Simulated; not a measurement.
Program: an electronic-structure code.

input.yaml

```yaml
crystal:
  lattice:
    - [8.598418, 0.0, 0.0]
    - [4.299209, 7.446449, 0.0]
    - [0.0, 0.0, 18.020579]
  atoms:
    - { symbol: Sr, position: [0.1666667, 0.1666667, 0.0554921] }
    - { symbol: Sr, position: [0.6666667, 0.1666667, 0.0554921] }
    - { symbol: Sr, position: [0.1666667, 0.6666667, 0.0554921] }
    - { symbol: Sr, position: [0.6666667, 0.6666667, 0.0554921] }
    - { symbol: Sr, position: [-0.1661745, 0.33309968, 0.24159572] }
    - { symbol: Sr, position: [0.33293963, 0.33282803, 0.24164363] }
    - { symbol: Sr, position: [-0.16688884, 0.83342196, 0.23592216] }
    - { symbol: Sr, position: [0.33290303, 0.83423414, 0.24163293] }
    - { symbol: Sr, position: [-0.00794539, -0.00926834, 0.42893827] }
    - { symbol: Sr, position: [0.51861491, -0.00930058, 0.42889653] }
    - { symbol: Sr, position: [-0.00790002, 0.51716634, 0.42894185] }
    - { symbol: Sr, position: [0.50058461, 0.49970924, 0.4216511] }
    - { symbol: O, position: [-0.1657091, 0.83283674, 0.47874367] }
    - { symbol: H, position: [-0.16570078, 0.832875, 0.53299231] }
basis:
  ecutwfc: 420.0
kpoints:
  mp_grid: { grid: [3, 3, 1] }
hamiltonian:
  xc: pbe
  dispersion: d3bj
scf:
  occupations: { method: gaussian, width: 0.15 }
  lower_state_search: "off"
  max_iter: 98
neb:
  images: 0
  f_tol: 0.05
  initial_path: idpp
  max_iterations: 8
  constraints: [{ sites: [0, 1, 2, 3] }]
  final_atoms:
    - { symbol: Sr, position: [0.16666668, 0.16666666, 0.05549211] }
    - { symbol: Sr, position: [0.66666671, 0.16666666, 0.05549211] }
    - { symbol: Sr, position: [0.1666667, 0.66666665, 0.05549211] }
    - { symbol: Sr, position: [0.66666673, 0.66666665, 0.05549211] }
    - { symbol: Sr, position: [-0.16519452, 0.33249686, 0.23917024] }
    - { symbol: Sr, position: [0.33490421, 0.33226146, 0.23923714] }
    - { symbol: Sr, position: [-0.16858486, 0.8398075, 0.25422749] }
    - { symbol: Sr, position: [0.33607155, 0.83017825, 0.24430609] }
    - { symbol: Sr, position: [-0.02371679, -0.01013899, 0.43036134] }
    - { symbol: Sr, position: [0.537599, -0.01010432, 0.43035179] }
    - { symbol: Sr, position: [-0.01131739, 0.52611503, 0.42051459] }
    - { symbol: Sr, position: [0.51751275, 0.46860564, 0.43440687] }
    - { symbol: O, position: [-0.16237178, 0.82864108, 0.38865742] }
    - { symbol: H, position: [-0.33017317, 1.16413802, 0.48402666] }
  order_check: true
```

Run as:

```bash
$ dft run input.yaml --threads 4 --pin off --max-ram 10240MiB --backend cpu --events-out ev --progress --plain --runs-dir out
```

Q: What happens when this is run?

A: The program refused the input.

```
Error: invalid value for `neb.images`: must be ≥ 1; got 0
```

Timing: the PBE-D3(BJ) path search behind this (14 atoms in its input) lasted 0.02 s of wall time on 4 threads of AMD EPYC 9R45 (Zen 5). The host was shared with other jobs. The program was a development build.
